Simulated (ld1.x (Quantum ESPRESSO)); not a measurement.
# Cutoff test, Zn (Z = 30), RRKJ

```json
{
 "Element": "zinc (Zn)",
 "Generator": "ld1.x (Quantum ESPRESSO) 7.5",
 "Type": "norm-conserving RRKJ (Kleinman–Bylander form)",
 "Functional": "PBEsol",
 "Relativity": "scalar-relativistic",
 "Frozen core": "[Ne] 3s2",
 "Valence charge": "18",
 "Reference configuration": "3p6 3d10 4s0 4p0 (charge +2)",
 "Partial waves": "3p (bound): rc 0.65 bohr; 3d (bound): rc 1.00 bohr; 4s (bound, empty): rc 1.40 bohr",
 "Local potential": "the s channel",
 "Core correction": "a·sin(br)/r model core inside 0.55 bohr"
}
```

The pseudo-atom Hamiltonian at the reference potential is diagonalised in spherical Bessel functions j_l(qr) that vanish at 20 bohr, with q² up to the cutoff. All-electron valence levels (Ry): 3p -7.6525, 4p -1.1342, 3d -2.2663, 4s -1.6780.

**Question.** How do the lowest levels (Ry) of each channel move with the cutoff, and are there ghosts?

**Answer.**

```json
{"cutoff (Ry)": "8", "p #1": "-1.6929", "p #2": "-0.5940", "d #1": "-0.5877", "s #1": "-1.6158", "f #1": "-0.2650", "Σ f·Δε (mRy)": "52544.3"}
{"cutoff (Ry)": "15", "p #1": "-2.5201", "p #2": "-0.7976", "d #1": "-0.5886", "s #1": "-1.6245", "f #1": "-0.2650", "Σ f·Δε (mRy)": "47572.5"}
{"cutoff (Ry)": "25", "p #1": "-4.7861", "p #2": "-0.9653", "d #1": "-0.5889", "s #1": "-1.6531", "f #1": "-0.2650", "Σ f·Δε (mRy)": "33972.5"}
{"cutoff (Ry)": "35", "p #1": "-6.4071", "p #2": "-0.9947", "d #1": "-0.5933", "s #1": "-1.6726", "f #1": "-0.2650", "Σ f·Δε (mRy)": "24203.0"}
{"cutoff (Ry)": "50", "p #1": "-7.2382", "p #2": "-1.0036", "d #1": "-0.6266", "s #1": "-1.6746", "f #1": "-0.2650", "Σ f·Δε (mRy)": "18883.4"}
{"cutoff (Ry)": "70", "p #1": "-7.4556", "p #2": "-1.0078", "d #1": "-0.9009", "s #1": "-1.6771", "f #1": "-0.2650", "Σ f·Δε (mRy)": "14835.3"}
{"cutoff (Ry)": "100", "p #1": "-7.4705", "p #2": "-1.0086", "d #1": "-1.8439", "s #1": "-1.6775", "f #1": "-0.2650", "Σ f·Δε (mRy)": "5315.8"}
{"cutoff (Ry)": "140", "p #1": "-7.5211", "p #2": "-1.0096", "d #1": "-2.2413", "s #1": "-1.6778", "f #1": "-0.2650", "Σ f·Δε (mRy)": "1038.9"}
{"cutoff (Ry)": "180", "p #1": "-7.5848", "p #2": "-1.0105", "d #1": "-2.2658", "s #1": "-1.6779", "f #1": "-0.2650", "Σ f·Δε (mRy)": "412.1"}
{"cutoff (Ry)": "260", "p #1": "-7.6446", "p #2": "-1.0111", "d #1": "-2.2663", "s #1": "-1.6779", "f #1": "-0.2650", "Σ f·Δε (mRy)": "47.2"}
{"cutoff (Ry)": "400", "p #1": "-7.6524", "p #2": "-1.0112", "d #1": "-2.2664", "s #1": "-1.6779", "f #1": "-0.2650", "Σ f·Δε (mRy)": "0.0"}
```

Result: no extra level below or beside the all-electron valence levels (p, d, s, f tested); 10 mRy is reached at over 300 Ry and 1 mRy at over 300 Ry.

Its largest configuration-test error is -1510 meV.

Time and hardware: the calculation behind this needed 1.9 s of wall time on one thread (processor not recorded).
